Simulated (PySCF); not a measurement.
Isomers of C6H10FNSi2, one GFN2-xTB conformer each. Single-point energies are computed at PBE0/pcSseg-1 (PySCF, gas phase, no added dispersion term), electronic only.

Question: Rank them by PBE0/pcSseg-1 energy, lowest first (kJ/mol).
A. `[CH2:1]=[CH:2]/[C:3](=[CH:4]\[C@H:5]([SiH3:6])[C:7]#[N:8])[SiH2:9][F:10]` with C1–C2–C3–C4 -176°, C3–C4–C5–Si6 -89°, C2–C3–Si9–F10 -60°
B. `[N:1]#[C:2][C@@H:3]1[CH2:4][CH2:5][SiH2:6]/[C:7](=[CH:8]/[F:9])[SiH2:10]1` with C2–C3–C4–C5 -53°, C3–C4–C5–Si6 -69°, C4–C5–Si6–C7 49°, C5–Si6–C7–C8 144°
C. `[CH3:1][SiH2:2][Si@H:3]([F:4])[c:5]1[cH:6][cH:7][cH:8][cH:9][n:10]1` with C1–Si2–Si3–F4 171°, Si2–Si3–C5–C6 134°
D. `[CH2:1]=[C:2]([CH3:3])[Si@@H:4]1[CH2:5][C@@H:6]([C:7]#[N:8])[Si@H:9]1[F:10]` with C1–C2–Si4–C5 -9°, C2–Si4–C5–C6 -125°, Si4–C5–C6–C7 -112°, C5–C6–Si9–F10 -120°, C2–Si4–Si9–C6 120°
E. `Fc1cccc(N([SiH3])[SiH3])c1`
F. `[CH3:1][SiH2:2][Si@H:3]([F:4])[c:5]1[cH:6][cH:7][n:8][cH:9][cH:10]1` with C1–Si2–Si3–F4 146°, Si2–Si3–C5–C6 -75°

Answer: C (0.0), F (6.9), E (115.2), D (148.2), A (202.5), B (216.8).

As drawn, the lowest has an aromatic ring, an Si–F bond and an Si–Si bond, which the highest lacks; the highest has a C≡N group and a C=C bond outside aromatic rings, which the lowest lacks. Neighbours about 10 kJ/mol apart or less (C[SiH2][Si@H](F)c1ccccn1 and C[SiH2][Si@H](F)c1ccncc1) can change places with a better method, another conformer or zero-point energy. GFN2-xTB itself gives, in the same order: 70.7, 72.7, 0.0, 267.9, 220.7, 330.7. GFN2-xTB puts Fc1cccc(N([SiH3])[SiH3])c1 lowest instead; measured from each level's own lowest isomer, the values differ by up to 119.7 kJ/mol (C=C(C)[Si@@H]1C[C@@H](C#N)[Si@H]1F: 267.9 against 148.2).

Question: Which frontier levels, dipoles and rotational constants go with these structures?

Answer: 
```
                            SMILES  HOMO (eV, PBE0/pcSseg-1)  LUMO (eV)  dipole (D)       A, B, C (MHz)
          C[SiH2][Si@H](F)c1ccccn1                     -7.39      -1.17        2.53  1514, 660.3, 486.3
          C[SiH2][Si@H](F)c1ccncc1                     -7.44      -1.33        2.37  1492, 630.8, 502.8
        Fc1cccc(N([SiH3])[SiH3])c1                     -6.51      -0.40        1.90  1644, 641.3, 487.5
C=C(C)[Si@@H]1C[C@@H](C#N)[Si@H]1F                     -7.74      -1.36        6.33  1779, 587.9, 489.2
 C=C/C(=C\[C@H]([SiH3])C#N)[SiH2]F                     -7.31      -1.72        4.33  1505, 487.8, 425.6
 N#C[C@@H]1CC[SiH2]/C(=C/F)[SiH2]1                     -7.89      -0.84        3.93  1223, 814.6, 631.1
```

Timing: 6 timed runs behind this (PBE0/pcSseg-1 NMR shielding; inputs of 20 atoms) needed 96 s to 1.9 min of wall time each (median 1.7 min), on one thread of Arm Neoverse N1. The hosts were shared with other jobs.
